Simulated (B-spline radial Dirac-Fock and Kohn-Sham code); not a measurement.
# Photoemission from No at 6000 eV, detector at θ = 45°, φ = 0°

System: the free nobelium atom in the configuration 1s2 2s2 2p6 3s2 3p6 3d10 4s2 4p6 4d10 4f14 5s2 5p6 5d10 5f14 6s2 6p6 7s2. Calculated with a radial B-spline solver, using Dirac-Hartree-Slater photoionisation with a Latter tail; cross sections with all multipoles, angular parameters from the dipole term and its interference with E2. Thresholds are orbital energies of the model. For linearly polarised light dσ/dΩ = σ/(4π) [1 + β P₂(cos θ) + (δ + γ cos²θ) sin θ cos φ], with θ from the polarisation vector and φ the angle between the beam and the projection of the electron momentum on the plane normal to the polarisation. The dipole factor is 1 + βP₂ and the non-dipole term is the rest of the bracket. Open shells are filled statistically over j.

```
subshell  threshold (eV)  σ (kb)     β      γ       δ  dipole factor  non-dipole term  dσ/dΩ (kb/sr)
   3p3/2          5689.0    49.7  0.55   0.24   0.211          1.138           +0.233           5.42
   3d3/2          5036.8    80.6  0.69  -0.39  -0.029          1.174           -0.157           6.52
   3d5/2          4742.1     106  0.98  -0.37  -0.005          1.246           -0.134           9.41
      4s          2070.2    4.34  1.57   0.76  -0.006          1.393           +0.265          0.572
   4p1/2          1875.6    5.60  1.62   0.24  -0.020          1.406           +0.070          0.658
   4p3/2          1448.2    14.3  1.58  -0.03   0.003          1.395           -0.008           1.58
   4d3/2          1138.6    15.0  1.37   0.14   0.062          1.342           +0.091           1.71
   4d5/2          1063.1    19.9  1.37   0.27   0.052          1.343           +0.131           2.33
   4f5/2           653.8    6.92  1.05   0.92   0.206          1.262           +0.472          0.955
   4f7/2           632.4    8.38  1.01   0.97   0.208          1.252           +0.489           1.16
      5s           482.1    1.36  1.61   0.50  -0.008          1.404           +0.173          0.171
   5p1/2           399.7    1.64  1.71   0.09  -0.020          1.427           +0.017          0.189
   5p3/2           286.4    3.82  1.66  -0.05   0.006          1.414           -0.014          0.426
   5d3/2           164.8    3.24  1.44   0.24   0.061          1.360           +0.128          0.383
   5d5/2           148.1    4.20  1.40   0.37   0.051          1.351           +0.166          0.507
   5f5/2           12.96   0.880  1.05   0.96   0.196          1.263           +0.478          0.122
   5f7/2           10.40    1.03  1.01   1.00   0.200          1.252           +0.495          0.143
      6s           68.39   0.281  1.62   0.45  -0.008          1.406           +0.153         0.0349
   6p1/2           43.26   0.283  1.72   0.07  -0.020          1.430           +0.009         0.0324
   6p3/2           25.73   0.537  1.67  -0.05   0.006          1.418           -0.013         0.0600
      7s            5.77  0.0202  1.63   0.44  -0.009          1.406           +0.150        0.00251
```
